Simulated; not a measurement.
`O[SiH](O)C[SiH](O)F` → `O[SiH](O)CF` + `O[SiH]`  (silylene formation by 1,1-elimination)

Isolated molecules relaxed with PBE0-D4/def2-TZVP; ΔE leaves out vibrations. CCSD(T)/CBS is the MP2 limit (def2-TZVPP, def2-QZVPP) plus CCSD(T) − MP2 in def2-TZVPP, frozen cores. This one scheme is used for every species. Functionals use def2-TZVPP. Each species was taken in one conformer, which may not be the lowest.

`O[SiH](O)C[SiH](O)F`:

Z-matrix (Å, degrees):
```
Si
O 1 1.662
C 1 1.857 2 103.1
O 1 1.636 2 112.3 3 120.4
H 1 1.480 2 109.7 3 -123.4
H 2 0.959 1 117.4 3 179.4
Si 3 1.856 1 110.9 2 53.5
H 3 1.095 1 109.0 2 175.1
H 3 1.095 1 109.8 2 -66.9
H 4 0.962 1 116.3 2 -74.0
O 7 1.625 3 111.0 1 -61.9
F 7 1.614 3 104.9 1 57.2
H 7 1.475 3 116.2 1 174.3
H 11 0.967 7 113.5 3 34.2
```

`O[SiH](O)CF`:

Z-matrix (Å, degrees):
```
Si
O 1 1.634
C 1 1.892 2 111.6
O 1 1.640 2 109.6 3 -118.0
H 1 1.480 2 105.5 3 120.5
H 2 0.958 1 117.8 3 76.3
F 3 1.403 1 108.2 2 -163.5
H 3 1.096 1 111.8 2 -45.1
H 3 1.094 1 113.2 2 76.9
H 4 0.960 1 116.1 2 151.6
```

`O[SiH]`:

```xyz
4

O     0.189    0.278   -0.701
Si    0.065   -0.518    0.748
H     0.933   -0.002   -1.241
H    -1.187    0.242    1.194
```

| level | ΔE (kcal/mol) |
| --- | --- |
| ωB97X-V | 119.2 |
| B2PLYP | 115.8 |
| PBE | 110.8 |
| PBE0 | 116.6 |
| HF/def2-TZVPP | 113.6 |
| CCSD(T)/def2-TZVPP | 117.9 |
| HF/CBS(def2) | 113.8 |
| CCSD/CBS(def2) | 119.2 |

Task: What does CCSD(T)/CBS give? (An estimate is asked.)

Result: The calculation gave: +119.9 kcal/mol. The listed levels differ from it by -0.7, -4.1, -9.1, -3.3, -6.3, -2.0, -6.1, -0.7 kcal/mol.

Largest T1 diagnostic among the species: 0.016.

In def2-TZVPP, CCSD(T) changes the Hartree–Fock value by +4.4 kcal/mol (the triples alone add +0.7 kcal/mol) and MP2 changes it by +11.2 kcal/mol. The D4 term adds +5.5 kcal/mol with B3LYP and +3.0 kcal/mol with PBE0; it sums over pairs of atoms, weighted by their polarisabilities, and B3LYP, whose exchange is more repulsive, gets the larger term. From PBE to PBE0 (25 % exact exchange), in def2-TZVPP and without D4, ΔE moves by +5.7 kcal/mol.

B3LYP here is the variant with VWN-RPA as its local correlation; programs differ in this.

CCSD(T)/CBS has its own doubt, a few kJ/mol and more with outer-core shells, so smaller differences from it don't rank the levels.

Wall-clock times of runs on species here (4 to 14 atoms): PBE0-D4/def2-TZVPP single point (3 runs), 0.3 to 2.4 s each on 2 to 4 threads, plus one NVIDIA H100 GPU for one of the runs; PBE0-D4/def2-TZVP vibrational analysis, 6 s on 4 threads; MP2/def2-QZVPP single point (2 runs), 5.5 to 18 s each on 2 to 4 threads, plus one NVIDIA H100 GPU for one of the runs; PBE0-D4/def2-TZVP relaxation (3 runs), 2.1 to 62 s each on 2 to 4 threads, plus one NVIDIA H100 GPU for one of the runs. They ran on various AMD EPYC and Arm Neoverse processors. The hosts and some GPUs were shared, so the times are rough. The program was a development build.
